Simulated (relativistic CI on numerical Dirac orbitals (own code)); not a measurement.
Computed by Dirac-Coulomb-Breit CI, KLI orbitals optimised for each configuration, model QED, unscaled Slater integrals (own radial code, finite nucleus).

The strongest absorption lines from the ground level of an ion, among the configurations computed and to levels below about 945 eV (vacuum wavelength in nm, gf): 2.4702 (0.001), 3.4357 (3.3), 4.0544 (1.3).

(1) Which ion is it?
A. Bh⁴⁵⁺
B. Bh⁴³⁺
C. Bh⁴¹⁺
D. Rg⁴⁷⁺

Answers

(1) B. Bh⁴³⁺ has 64 electrons and the ground level 4f14 5s2 5p2 3P_0; the strongest line goes to 4f14 5s2 5p 5d 3D°_1. The pattern of lines fixes the number of electrons, and along that sequence the line energies rise steadily with the charge (about as its square where n changes within one kind of shell, about linearly where n is kept but much faster in heavy ions where fine structure, which grows about as Z⁴, sets the gap, and irregularly where shells cross), which fixes Z. Configurations outside the model, such as inner-shell arrays, can give stronger lines. At this charge energies of transitions that change n are usually good to better than 1 %, and those within a shell (Δn = 0) to a few per cent.

LS names give the leading component of a level, which can be under half, so a name can repeat, a term be missing and a line seem to break the LS rules.

Cost: the calculation behind this took 2.2 s (wall time) on one thread (processor not recorded).
